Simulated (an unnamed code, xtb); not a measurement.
# C2H10BGaSi: which of two structures lies lower

Structure a is a singlet given by its coordinates and structure b is a singlet given by its coordinates. Both are isolated molecules in the gas phase, relaxed with r2SCAN-D4/def2-SVP.

a (Å):

```xyz
15

C    -1.9951   -0.4057   -0.9886
C     0.3806   -2.7062   -0.6447
B    -2.4943    0.4842    0.1264
Ga   -0.9984   -1.6493    0.2781
Si   -1.5364   -1.8283    2.6206
H    -3.5082    0.2066    0.7340
H    -1.8337    1.4257    0.5173
H    -2.6924   -1.1181   -1.4650
H    -1.2226   -0.0632   -1.6934
H     0.0417   -3.0136   -1.6464
H     0.6935   -3.5927   -0.0739
H     1.2665   -2.0613   -0.7842
H    -1.5178   -0.4904    3.2900
H    -2.9186   -2.3892    2.7633
H    -0.6008   -2.7348    3.3599
```

Close contacts (Å): C1–B3 1.51, C1–Ga4 2.04, C2–Ga4 1.97, B3–Ga4 2.61, Ga4–Si5 2.41, C1–H8 1.10, C1–H9 1.10, C2–H10 1.10, C2–H11 1.10, C2–H12 1.10, B3–H6 1.21, B3–H7 1.21, Si5–H13 1.50, Si5–H14 1.50, Si5–H15 1.50.

b (Å):

```yaml
atoms:
  - { symbol: C, position_ang: [-0.0677, -1.0077, -0.5693] }
  - { symbol: C, position_ang: [-2.6292, -1.5216, 1.7139] }
  - { symbol: B, position_ang: [-1.2010, -0.2529, -1.2386] }
  - { symbol: Ga, position_ang: [-1.0409, -2.1856, 0.7824] }
  - { symbol: Si, position_ang: [0.8883, -0.2372, 0.8467] }
  - { symbol: H, position_ang: [-1.8229, 0.5952, -0.6313] }
  - { symbol: H, position_ang: [-1.5472, -0.5154, -2.3707] }
  - { symbol: H, position_ang: [0.5446, -1.6760, -1.1944] }
  - { symbol: H, position_ang: [0.5323, -1.0344, 2.1056] }
  - { symbol: H, position_ang: [2.3646, -0.3802, 0.7003] }
  - { symbol: H, position_ang: [0.4968, 1.1667, 1.1515] }
  - { symbol: H, position_ang: [-0.3879, -3.5969, 0.9250] }
  - { symbol: H, position_ang: [-2.5643, -0.4377, 1.8930] }
  - { symbol: H, position_ang: [-3.5182, -1.6967, 1.0845] }
  - { symbol: H, position_ang: [-2.7855, -2.0384, 2.6725] }
```

Close contacts (Å): C1–B3 1.52, C1–Ga4 2.04, C1–Si5 1.87, C2–Ga4 1.96, Ga4–Si5 2.74, C1–H8 1.10, C2–H13 1.10, C2–H14 1.10, C2–H15 1.10, B3–H6 1.21, B3–H7 1.21, Ga4–H12 1.56, Si5–H9 1.53, Si5–H10 1.49, Si5–H11 1.49.

Q: Which of the two would you expect CCSD(T)/def2-SVP + ΔMP2/def2-TZVPP electronic energies to favour?

A: Too close to call at this level: CCSD(T)/def2-SVP + ΔMP2/def2-TZVPP gives E(b) − E(a) = −0.23 kcal/mol.

Level by level:

```
                             level            geometry  E(b) − E(a) (kcal/mol)  departure from the last row (kcal/mol)  job, with rough time for the two
                r2SCAN-D4/def2-SVP  r2SCAN-D4/def2-SVP                     +1.40                                   +1.63               optimisation, 8 min
                       HF/def2-SVP  r2SCAN-D4/def2-SVP                     +1.61                                   +1.84           part of the CCSD(T) run
                      MP2/def2-SVP  r2SCAN-D4/def2-SVP                     +0.11                                   +0.33           part of the CCSD(T) run
                  CCSD(T)/def2-SVP  r2SCAN-D4/def2-SVP                     +1.31                                   +1.54                      single point
CCSD(T)/def2-SVP + ΔMP2/def2-TZVPP  r2SCAN-D4/def2-SVP                     −0.23                                                     single point, 2.6 min
```

The largest departure from CCSD(T)/def2-SVP + ΔMP2/def2-TZVPP is that of HF/def2-SVP, 1.84 kcal/mol. A small imaginary or near-zero mode remains, so no thermal terms are given. Levels run at GFN2-xTB geometries aren't shown. The last row adds to CCSD(T) the change of the MP2 difference between the two basis sets, here −1.54 kcal/mol.

The correlated steps freeze 17 core orbitals; the filled d shell of Ga is correlated, in a basis made for valence electrons. Programs: unnamed code, xtb 6.7.1; the last row on 2 threads of Intel(R) Xeon(R) Processor @ 2.50GHz (Skylake/Cascade Lake) on a shared host.

Wall times with 15 atoms in the input: unnamed code (10 runs), 2.9 s to 4.7 min each. They ran on 2 threads of Intel Xeon at 2.5 GHz (Skylake/Cascade Lake). Each time covers all that its run computed. The machines were shared, and the unnamed code was a development build.
